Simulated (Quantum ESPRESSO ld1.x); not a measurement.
U XXXIII, configuration [Kr] 4d10 4f14. Calculated with ld1.x of Quantum ESPRESSO 7.5: scalar-relativistic Kohn-Sham, LDA (Slater exchange, Perdew-Zunger correlation), spin-polarised, spherical densities, point nucleus.

Normalised radial functions P(r) = r R(r), r in bohr:

| r | 4p | 4d | 4f |
|---|---|---|---|
| 0.0008887 | 0.0092 | 0.0000 | 0.0000 |
| 0.00113 | 0.0135 | 0.0001 | 0.0000 |
| 0.001436 | 0.0197 | 0.0002 | 0.0000 |
| 0.00184 | 0.0293 | 0.0003 | 0.0000 |
| 0.00234 | 0.0427 | 0.0006 | 0.0000 |
| 0.002974 | 0.0622 | 0.0011 | 0.0000 |
| 0.003811 | 0.0913 | 0.0020 | 0.0000 |
| 0.004845 | 0.1313 | 0.0038 | 0.0000 |
| 0.006159 | 0.1868 | 0.0071 | 0.0001 |
| 0.007893 | 0.2646 | 0.0135 | 0.0002 |
| 0.01003 | 0.3631 | 0.0248 | 0.0004 |
| 0.01286 | 0.4885 | 0.0460 | 0.0010 |
| 0.01635 | 0.6253 | 0.0819 | 0.0023 |
| 0.02078 | 0.7568 | 0.1424 | 0.0053 |
| 0.02663 | 0.8460 | 0.2434 | 0.0123 |
| 0.03385 | 0.8268 | 0.3913 | 0.0270 |
| 0.04303 | 0.6355 | 0.5941 | 0.0573 |
| 0.05515 | 0.2121 | 0.8444 | 0.1192 |
| 0.0701 | -0.3741 | 1.0680 | 0.2294 |
| 0.08912 | -0.9510 | 1.1621 | 0.4140 |
| 0.1142 | -1.2082 | 0.9710 | 0.7022 |
| 0.1452 | -0.8364 | 0.4056 | 1.0659 |
| 0.1846 | 0.1442 | -0.4685 | 1.4508 |
| 0.2365 | 1.3288 | -1.3861 | 1.7448 |
| 0.3007 | 1.9821 | -1.8824 | 1.7960 |
| 0.3822 | 1.8349 | -1.7795 | 1.5621 |
| 0.4898 | 1.1379 | -1.2067 | 1.0978 |
| 0.6226 | 0.4799 | -0.5867 | 0.6056 |
| 0.7915 | 0.1275 | -0.1898 | 0.2414 |
| 1.014 | 0.0178 | -0.0347 | 0.0597 |

4p: eigenvalue -1957.1 eV, 2 radial nodes at r = 0.0605, 0.179 bohr, <r> = 0.340 bohr, 90 % of the charge inside 0.490 bohr. 4d: eigenvalue -1620.1 eV, 1 radial node at r = 0.163 bohr, <r> = 0.349 bohr, 90 % of the charge inside 0.514 bohr. 4f: eigenvalue -1265.3 eV, 0 radial nodes, <r> = 0.338 bohr, 90 % of the charge inside 0.517 bohr.

Run time: the calculation behind this took 0.74 s (wall time) on one thread (processor not recorded).
